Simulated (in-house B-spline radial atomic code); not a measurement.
**Ionising neutral fermium with different functionals**

Computed with a radial B-spline atomic code at the basis-set limit: four-component Dirac-Coulomb Hamiltonian, Fermi nucleus of rms radius 5.88517 fm, spin-restricted, spherical fractional occupations for the functionals, and exact exchange of hybrids averaged over the configuration. The ionisation energy is the difference of two self-consistent energies, [Rn] 5f12 7s2 → [Rn] 5f12 7s1, without Breit or QED terms; ε is the level of the shell that loses the electron (mean over j).

```
method                    rung  ΔSCF (eV)  -ε(7s) (eV)
 B3LYP           global hybrid       6.70         4.56
 B97-1           global hybrid       6.52         4.45
 HSE06  range-separated hybrid       6.56         4.30
 wB97X  range-separated hybrid       6.55         6.42
```

(1) Among the functionals, which spreads more, the ΔSCF values or the orbital energies?

(2) How do they compare with the NIST value?

## Answers

(1) The orbital energies: ΔSCF values span about 0.18 eV and the orbital energies 2.12 eV; here energy differences depend much less on the functional than eigenvalues do.

(2) NIST lists 6.50 eV ± 0.07 (semi-empirical, ground level to ground level). Errors run from +0.02 to +0.20 eV; B97-1 is closest (+0.02 eV), though others lie within the uncertainty of it, and part of that can be cancellation, since the calculations leave out Breit-QED terms, spin polarisation, the choice among j levels, multiplet and fine-structure energies.

Timing: 4 timed runs behind this took 6.6 to 32 s of wall time each, on one thread (processor not recorded).
